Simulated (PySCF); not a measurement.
Computed properties of Al(Me)2(OH)(OH2) (C₂H₉AlO₂), SMILES O.[CH3][Al]([OH])[CH3] (of its parts, which are bonded in the computed structure), neutral, multiplicity 1

Al(Me)2(OH)(OH2) (C2H9AlO2), SMILES O.[OH][Al]([CH3])[CH3] (of its parts, which are bonded in the computed structure), neutral, multiplicity 1. The structure is a stationary point at B3LYP-D3(BJ)/def2-SVP. The structure was generated by enumeration; whether it is a known compound was not checked. Other conformers were not sampled. All values are computed for the isolated molecule unless a solvent is named; none is compared with measurement here.

**Structure.** All 36 harmonic modes at B3LYP-D3(BJ)/def2-SVP (PySCF) are real, so it is a minimum.

**Vibrations.** The strongest infrared lines (harmonic, unscaled, degenerate partners summed) lie at 760 cm⁻¹ (253 km/mol, O 35 %, H 33 %, Al 26 %), 3435 cm⁻¹ (250 km/mol, H 95 %), 897 cm⁻¹ (217 km/mol, H 76 %, Al 15 %). The softest mode is at 80 cm⁻¹ and the zero-point energy is 68.8 kcal/mol.

**Electronic structure.** r2SCAN/def2-TZVP (PySCF) places the frontier levels at -6.02 and -0.03 eV, a gap of 5.99 eV, and gives a dipole moment of 2.08 D and a mean polarisability of 61.3 bohr³. PBE/def2-TZVP (PySCF) at the same geometry gives -5.76 and -0.71 eV, so its gap is 0.94 eV narrower. An orbital gap is neither the optical nor the fundamental gap.

**Excitations.** TDA-B3LYP/def2-SVPD (PySCF) has S1 at 5.48 eV (226 nm, f = 0.044, weak); the most intense of the 10 singlets computed lies at 6.66 eV (f = 0.08). T1 (TDA) is at 5.33 eV, 0.15 eV under S1. TDA-PBE/def2-SVPD (PySCF) puts S1 at 4.82 eV. No vertical singlet excitation falls in the visible range (under 3.1 eV).

**NMR.** GIAO shifts at PBE0/pcSseg-1 (PySCF) (non-relativistic, atoms alike by connectivity averaged): ¹³C at -10.4 ppm against TMS; ¹H from -0.5 to 4.7 ppm against TMS.
